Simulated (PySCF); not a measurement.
**NMR problem set**

[PySCF: shielding tensors at PBE0/pcSseg-1 (GIAO); geometry from GFN2-xTB; gas phase; non-relativistic Hamiltonian; one averaged value for each set of equivalent atoms; a single conformation]

References, each an isolated molecule treated in the same way: ¹H (31.72 ppm), ¹³C (186.93 ppm) against TMS. Splittings of carbon signals by F and P are missing where no couplings were computed. Where no couplings were computed, multiplicities follow the n + 1 count of equivalent neighbours, and m marks all less simple cases (inequivalent or close neighbours, rings, F or P nearby). Shifts are as computed. Against solution values, carbons near 30 ppm lie about +3 ppm off and those near 130 ppm about +5 ppm. Of 1211 compounds with measured shifts, 218 miss one by over three times the rms of a fit or turn the order of signals round; such compounds aren't used in these exercises.

Task: C5H13NSi3. ¹H NMR (500 MHz, computed): δ 7.14 (m, 1H), 6.73 (d, 1H), 5.85 (m, 1H), 5.23 (m, 1H), 4.86 (s, 6H), 2.19 (s, 3H). ¹³C{¹H} NMR (computed): δ 157.1 (CH), 151.9 (C), 147.6 (CH), 130.6 (CH), 22.1 (CH3). What is it?

Result: SMILES CC1=CC=C[Si@H]1N([SiH3])[SiH3]. Rings plus π bonds: 3 (1 ring in the answer). 5 carbon signals for 5 carbons: no two carbons are equivalent. Carbon types of the structure: 1 × C, 3 × CH, 1 × CH3, leaving 7 H on heteroatoms. δC 157.1, 147.6, 130.6: alkene CH; the olefinic region. δC 151.9: fully substituted alkene carbon; an sp2 carbon of a C=C bond. δH 7.14, 6.73, 5.85: hydrogen on an alkene CH; a vinylic proton, deshielded by the sp2 carbon and the C=C anisotropy. δH 2.19: hydrogen on an allylic methyl carbon; allylic position.

This is the structure that produced the data.

Task: C6H7P3. ¹H NMR (400 MHz, computed): δ 10.95 (m, 1H), 7.85 (m, 1H), 7.67 (m, 1H), 5.73 (m, 1H), 3.44 (m, 3H). ¹³C{¹H} NMR (computed): δ 214.7 (C), 208.4 (C), 189.2 (CH), 151.3 (CH), 119.9 (CH2), 31.7 (CH3). What is it?

Result: `C=Cc1pcpc(C)p1`. 6 carbon signals for 6 carbons: no two carbons are equivalent. Carbon types of the structure: 2 × C, 2 × CH, 1 × CH2, 1 × CH3, which accounts for all hydrogens. δC 189.2: aromatic CH. δC 151.3: alkene CH; the olefinic region. δC 119.9: terminal =CH2 carbon; the olefinic region. δH 10.95: hydrogen on an aromatic CH; aromatic region.

The data come from this structure; uniqueness wasn't tested.

Task: C10H16. ¹H NMR (500 MHz, computed): δ 6.24 (m, 1H), 6.21 (m, 1H), 6.10 (m, 1H), 6.01 (m, 1H), 2.25 (m, 1H), 2.21 (m, 1H), 2.06 (m, 1H), 0.93 (s, 9H). ¹³C{¹H} NMR (computed): δ 135.8 (CH), 134.5 (CH), 132.1 (CH), 131.5 (CH), 46.1 (CH), 33.7 (C), 29.2 (CH3), 27.4 (CH2). Identify the compound.

Result: `C1=CC[C@@H](C(C)(C)C)C=C1`. The formula gives 3 degrees of unsaturation (1 ring in the answer). 8 carbon signals for 10 carbons: some carbons are equivalent by symmetry or fast rotation. Carbon types of the structure: 1 × C, 5 × CH, 1 × CH2, 3 × CH3, which accounts for all hydrogens. δC 135.8, 134.5, 132.1, 131.5: alkene CH; as expected for a trigonal carbon in a double bond. δC 27.4: allylic sp3 CH2; aliphatic region, no heteroatom directly attached. δH 6.24, 6.21, 6.10, 6.01: hydrogen on an alkene CH; olefinic region. δH 0.93: hydrogen on a methyl carbon; far from electronegative atoms and π systems.

This is the structure that produced the data.

Time and hardware: 3 timed runs behind this (PBE0/pcSseg-1 NMR shielding; inputs of 16 to 26 atoms) took 50 s to 2 min of wall time each, on one thread of various Arm Neoverse processors. The hosts were shared with other jobs.
